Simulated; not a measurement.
Reaction (formal exchange of groups at the In–N bond): `[NH2][InH][NH2]` + `C#CCCS` → `C#[C][InH][NH2]` + `NCCS`

Calculated with an electronic-structure code (gas phase, PBE0-D4/def2-TZVP geometries, no zero-point term in ΔE). CCSD(T)/CBS adds triple-zeta CCSD(T) − MP2 to the extrapolated MP2 energy (def2 sets, frozen cores). Functionals use def2-TZVPP. Elements past krypton have def2 core potentials. For In outer-core shells are correlated without core-valence functions, which leaves a few kJ/mol of doubt a bond. One conformer a species, not always the lowest.

```tsv
level	ΔE (eV)
ωB97X-V	0.27
RPA@PBE/def2-TZVPP	0.17
```

Question: What does CCSD(T)/CBS give? (Estimate.)

Answer: The calculation gave: +0.32 eV. The listed levels differ from it by -0.05, -0.15 eV.

Largest T1 diagnostic among the species: 0.016.

From BLYP to BHLYP (50 % exact exchange), in def2-TZVPP and without D4, ΔE moves by −0.07 eV. In def2-TZVPP, CCSD(T) changes the Hartree–Fock value by +0.05 eV (the triples alone add +0.00 eV) and MP2 changes it by +0.13 eV.

CCSD(T)/CBS has its own doubt, a few kJ/mol and more with outer-core shells, so smaller differences from it don't rank the levels.

Wall times of runs on species here (8 to 11 atoms): PBE0-D4/def2-TZVPP single point (4 runs), 1.4 to 3.3 s each; PBE0-D4/def2-TZVP vibrational analysis (4 runs), 51 s to 2.5 min each. They ran on 2 to 4 threads of AMD EPYC 7B13 or Arm Neoverse V1 (where recorded). Some hosts were shared, and the program was a development build.
